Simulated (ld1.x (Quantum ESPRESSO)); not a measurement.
# Transferability test, RRKJ potential for samarium

ld1.x (Quantum ESPRESSO) 7.5 input, shortened:

```
&input
   title='Sm', zed=62., rel=1, dft='PZ', iswitch=3,
   config='[Xe] 4f6 5d0 6s1.5 6p0'
 /
 &inputp
   pseudotype=2, tm=.false., lloc=1,
   nlcc=.true., rcore=1.05
 /
4
5S  1  0   2.00   0.00  2.25  2.25  0.0
5D  3  2   0.00   0.00  2.40  2.40  0.0
4F  4  3   6.00   0.00  1.20  1.20  0.0
5P  2  1   6.00   0.00  2.25  2.25  0.0
 &test
   configts(1)='4f6 5s2 5p6 5d0 6s1.5 6p0'
 /
```

Occupied shells without a wave of their own: 6s. They enter only through the test configuration that unscreens the potential, and ld1.x also counts them in the model core charge.

Energies are relative to the spin-unpolarised reference configuration 4f6 5s2 5p6 5d0 6s1.5 6p0; without spin polarisation the order of configurations can differ from experiment. Spin-polarised rows fill each open shell by Hund’s rule, majority spin first. Not all tests gave a result: 2 of 9 tests not solved or not reliable. Left out of the table: 4f6 5s2 5p6 5d0 6s0 6p1 (solver errors, printed error -1986 eV); 4f6 5s2 5p6 5d0 6s1 6p1 (solver errors, printed error -1845 eV).

ld1.x takes every shell without a wave as core, so the model core holds the 6s electrons as well and exchange and correlation see them twice. This cancels in the reference configuration, but the file is broken for other ones, and its errors say nothing about a proper core correction.

| valence configuration | charge | ΔE all-electron (eV) | error AE − PS (meV) |
| --- | --- | --- | --- |
| 4f6 5s2 5p6 5d0 6s2 6p0 | 0 | -2.455 | -30 |
| 4f6 5s2 5p6 5d0 6s1 6p0 | +1 | 3.696 | -27 |
| 4f6 5s2 5p6 5d0 6s0 6p0 | +2 | 14.990 | -397 |
| 4f4 5s2 5p6 5d0 6s0 6p0 | +4 | 81.475 | -211 |
| 4f5 5s2 5p6 5d1 6s1 6p0 | +1 | 7.205 | -31 |
| 4f6 5s2 5p6 5d0 6s1.5 6p0 (spin-polarised) | +0.5 | -5.663 | +3780 |
| 4f6 5s2 5p6 5d0 6s2 6p0 (spin-polarised) | 0 | -8.005 | +3734 |

Levels in the configuration 4f6 5s2 5p6 5d0 6s1 6p0:

```csv
level,all-electron (eV),pseudo (eV)
4f,-8.841,-8.897
5s,-49.628,-49.666
5p,-29.537,-29.577
6s,-8.682,-8.804
```

These tests converged, but a pseudo level misses the all-electron one widely, so the file describes the atom poorly there or has found another state: 4f6 5s2 5p6 5d0 6s1 6p0: empty 6p by 3.8 eV; 4f6 5s2 5p6 5d0 6s0 6p0: empty 6p by 6.7 eV; 4f5 5s2 5p6 5d1 6s1 6p0: empty 6p by 4.1 eV.

The calculation behind this took 4.1 s of wall time on one thread (processor not recorded).
